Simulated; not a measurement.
Program: an electronic-structure code. Geometries: PBE0-D4/def2-TZVP. ΔE: electronic, gas phase. CBS: MP2 limit from def2 TZ/QZ plus the TZ coupled-cluster correction, frozen cores. DFT in def2-TZVPP. Each species was taken in one conformer, which may not be the lowest.

Reaction (formal exchange of groups at the Si–N bond): `CN[SiH3]` + `C=C[SiH](O)O` → `O[SiH](O)/C=C/[SiH3]` + CH₃NH₂

Q: Is it downhill or uphill in electronic energy at CCSD(T)/CBS, and by how much? (An estimate is asked.)

A: Computed: Uphill: ΔE = +11.9 kcal/mol.

Q: What do these levels give: PBE-D4, ωB97M-V, B2PLYP, SCS-MP2/def2-QZVPP, HF/CBS(def2), CCSD/CBS(def2)? (Estimate.)

A: the program gave: PBE-D4 10.2, ωB97M-V 12.2, B2PLYP 12.5, SCS-MP2/def2-QZVPP 12.7, HF/CBS(def2) 14.3, CCSD/CBS(def2) 12.3 kcal/mol.

Largest T1 diagnostic among the species: 0.012.

In def2-TZVPP, CCSD(T) changes the Hartree–Fock value by −2.2 kcal/mol (the triples alone add −0.4 kcal/mol) and MP2 changes it by −1.8 kcal/mol. From PBE to PBE0 (25 % exact exchange), in def2-TZVPP and without D4, ΔE moves by +0.8 kcal/mol.

Wall times of runs on species here: PBE0-D4/def2-TZVP vibrational analysis (3 runs), 25 s to 2.8 min each. They ran on 2 to 4 threads of Arm Neoverse V2 (where recorded). Some shared hosts; development build.
